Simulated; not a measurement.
`O[SiH2][Se][SiH3]` + `CO[AsH2]` → `CO[AsH][SiH3]` + `O[SiH2][SeH]`  (ligand exchange at the Si–Se bond)

Gas-phase electronic energies from the program, PBE0-D4/def2-TZVP geometries. CBS: MP2 limit from def2 TZ/QZ plus the TZ coupled-cluster correction, frozen cores. Functionals use def2-TZVPP. B3LYP here is the variant with VWN-RPA as its local correlation; programs differ in this. For As, Se outer-core shells are correlated without core-valence functions, which leaves a few kJ/mol of doubt a bond. Scalar relativity is left out up to krypton. Each species was taken in one conformer, which may not be the lowest.

(1) Is it downhill or uphill in electronic energy at CCSD(T)/CBS, and by how much? (Estimate.)

(2) What do these levels give: PBE-D4, r2SCAN-D4, ωB97M-V, B2PLYP, PBE, r2SCAN, B3LYP, HF/def2-TZVPP, SCS-MP2/def2-TZVPP, CCSD/def2-TZVPP, CCSD(T)/def2-TZVPP, HF/def2-QZVPP? (Estimate.)

Largest T1 diagnostic among the species: 0.012.

## Answers

(1) The program gave: Uphill: ΔE = +51.5 kJ/mol.

(2) Computed: PBE-D4 44.0, r2SCAN-D4 48.5, ωB97M-V 51.8, B2PLYP 47.7, PBE 41.7, r2SCAN 48.1, B3LYP 42.9, HF/def2-TZVPP 53.6, SCS-MP2/def2-TZVPP 53.5, CCSD/def2-TZVPP 49.5, CCSD(T)/def2-TZVPP 49.6, HF/def2-QZVPP 53.7 kJ/mol.

From PBE to PBE0 (25 % exact exchange), in def2-TZVPP and without D4, ΔE moves by +4.6 kJ/mol. The D4 term adds +3.8 kJ/mol with B3LYP and +2.0 kJ/mol with PBE0; it sums over pairs of atoms, weighted by their polarisabilities, and B3LYP, whose exchange is more repulsive, gets the larger term.

Wall times of runs on species here (7 to 11 atoms): PBE-D4/def2-TZVPP single point (4 runs), 2 to 5.5 s each on 2 to 4 threads; PBE0-D4/def2-TZVP vibrational analysis (3 runs), 78 s to 13 min each on 2 threads. They ran on Arm Neoverse V1 or Intel Xeon at 2.6 GHz (where recorded). Some hosts were shared with other jobs. The program was a development build.
